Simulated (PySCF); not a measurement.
# W(IMe)(CO)5: 2 charge schemes on one density

W(IMe)(CO)5, C10H8N2O5W (singlet state).
Cartesian coordinates in Å at the PBE0-D3(BJ)/def2-SVP level; atoms count from 1:
```xyz
26
C10H8N2O5W angstrom
W     -0.052   -0.049   -1.651
C      0.016    0.022    0.615
N     -0.770    0.746    1.460
C     -1.832    1.642    1.058
C     -0.440    0.524    2.780
C      0.583   -0.365    2.777
N      0.847   -0.655    1.456
C      1.885   -1.576    1.049
H     -2.622    1.097    0.527
H     -2.261    2.102    1.956
H     -1.446    2.435    0.406
H     -0.957    1.011    3.602
H      1.142   -0.807    3.596
H      2.623   -1.074    0.411
H      2.391   -1.953    1.946
H      1.461   -2.425    0.499
C     -0.113   -0.119   -3.675
O     -0.146   -0.159   -4.825
C      1.994    0.105   -1.785
O      3.133    0.191   -1.905
C     -2.103   -0.199   -1.652
O     -3.248   -0.280   -1.699
C     -0.177    1.999   -1.776
O     -0.250    3.141   -1.885
C      0.067   -2.102   -1.640
O      0.132   -3.248   -1.675
```

Density: PBE0/pcSseg-1 (def2-TZVP on W) (PySCF); schemes: Mulliken and ESP-fitted. Geometry: PBE0-D3(BJ)/def2-SVP; no solvent, vibrations or thermal averaging. Atoms past krypton carry effective core potentials; spin–orbit coupling is left out.

**Question.** Atoms with like bonding are taken together and averaged. Do the Mulliken and ESP-fitted schemes agree on where the charge is highest?

**Answer.** The schemes don't all agree: Mulliken C2 (+0.428); ESP-fitted C19/C21/C23/C25 (+0.627).

**Question.** Do the Mulliken and ESP-fitted schemes agree on where the charge is lowest?

**Answer.** The schemes don't all agree: Mulliken N3/N7 (-0.637); ESP-fitted W1 (-2.147).

**Question.** Give the atomic charges in each scheme.

**Answer.** In e; atoms taken as equivalent share a row and are averaged (×n: the atom named and its like, n in all):

```tsv
atom	environment	Mulliken	ESP-fitted
W1	tungsten bonded to 6 C	-0.403	-2.147
C2	carbon bonded to 2 N and W	+0.428	+0.297
N3/N7	nitrogen bonded to 3 C	-0.637	+0.120
C4/C8	carbon bonded to N and 3 H	-0.043	-0.324
C5/C6	carbon bonded to C, N and H	+0.085	-0.292
H9 (×6)	hydrogen on C4	+0.149	+0.144
H12/H13	hydrogen on C5	+0.125	+0.238
C17	carbon bonded to O and W	+0.275	+0.576
O18	oxygen bonded to C	-0.259	-0.320
C19/C21/C23/C25	carbon bonded to O and W	+0.249	+0.627
O20/O22/O24/O26	oxygen bonded to C	-0.248	-0.315
```

Mean size of the charges over all atoms: ESP-fitted 0.382 e, Mulliken 0.232 e. Each set sums to the total charge, 0, to within 0.001 e. The Mulliken scheme gives each basis function's population to the atom it is centred on and halves the overlap population of two atoms between them. The ESP scheme is a least-squares fit of atom-centred charges to the potential on four shells outside the van der Waals surface, with the total charge fixed.

Some averages cover members that differ in this geometry: H9 (×6), Mulliken +0.127 to +0.160 e.

**Question.** Sum the charges by element, for elements with more than one atom.

**Answer.** 
```tsv
element	atoms	Mulliken	ESP-fitted
C	10	+1.784	+2.147
N	2	-1.273	+0.241
H	8	+1.144	+1.341
O	5	-1.251	-1.581
```

**Question.** How many electrons does the Mulliken scheme count on C8?

**Answer.** Its own charge is -0.043 e, so Z − q = 6.044.

The PBE0/pcSseg-1 W:def2-TZVP NMR shielding run behind this (26 atoms in its input) took 1.9 min of wall time on 2 threads of Intel Xeon 6975P-C, with a peak memory of 3.2 GiB. The host was shared with other jobs.
